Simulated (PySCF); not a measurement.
**Structure from 2D NMR**

Compound of formula C₉H₁₀N₂. Correlations simulated from computed shifts and the bond graph:

HSQC (one-bond C–H):
```
  δH     δC
9.57  153.4
9.49  157.4
3.55   33.9
3.31   98.8
1.31   25.4
```

COSY cross peaks (H two or three bonds apart, from the bond graph; peaks can be absent where the dihedral angle is near 90°):
```
  δH    δH
3.55  1.31
```

HMBC (two and three bonds, from the bond graph):
```
  δH                         δC
9.57         153.6, 122.7, 33.9
9.49         153.6, 122.7, 83.6
3.55  153.6, 153.4, 122.7, 25.4
3.31                122.7, 83.6
1.31          153.6, 33.9, 25.4
```

Carbons without hydrogens: δ 153.6, 122.7, 83.6.

Theory: geometry from GFN2-xTB, PBE0/pcSseg-1 with gauge-including orbitals, in PySCF 2.14.0 with density-fitted response routines (relativity neglected, a single conformation, fast rotation and ring inversion assumed for equivalent nuclei, no solvent).

Chemical shifts δ = σref − σ; $^{1}$H (31.72 ppm), $^{13}$C (186.93 ppm) against TMS, all at this level.

Exchangeable hydrogens are left out of these lists.

**Question.** Assemble the structure.

**Answer.** SMILES CC(c1c(C#C)cnnc1)C.

Mapped SMILES: `[CH:1]#[C:2][c:3]1[cH:4][n:5][n:6][cH:7][c:8]1[CH:9]([CH3:10])[CH3:11]` (H(Xn): hydrogen on atom n).

δC 157.4 is C4, an aromatic CH next to a ring nitrogen (δH 9.49). δC 153.6 is C8, a substituted aromatic carbon. δC 153.4 is C7, an aromatic CH next to a ring nitrogen (δH 9.57). δC 122.7 is C3, a substituted aromatic carbon. δC 98.8 is C1, a terminal alkyne carbon (δH 3.31). δC 83.6 is C2, an alkyne carbon. δC 33.9 is C9, an sp3 CH on an aromatic ring (δH 3.55). δC 25.4 is C10/C11, a methyl carbon (δH 1.31). HMBC from δH 9.57 reaches the proton-free carbons C8, C3. HMBC from δH 9.49 reaches the proton-free carbons C8, C3, C2. HMBC from δH 3.55 reaches the proton-free carbons C8, C3. HMBC from δH 3.31 reaches the proton-free carbons C3, C2. COSY links 3.55–1.31.

The data come from this structure; uniqueness wasn't tested.

Shifts are as computed. Against solution values, carbons near 30 ppm lie about +3 ppm off and those near 130 ppm about +5 ppm. Of 1211 compounds with measured shifts, 218 miss one by over three times the rms of a fit or turn the order of signals round; such compounds aren't used in these exercises.

Run time: the PBE0/pcSseg-1 NMR shielding run behind this (21 atoms in its input) took 2.4 min of wall time on one thread (processor not recorded).
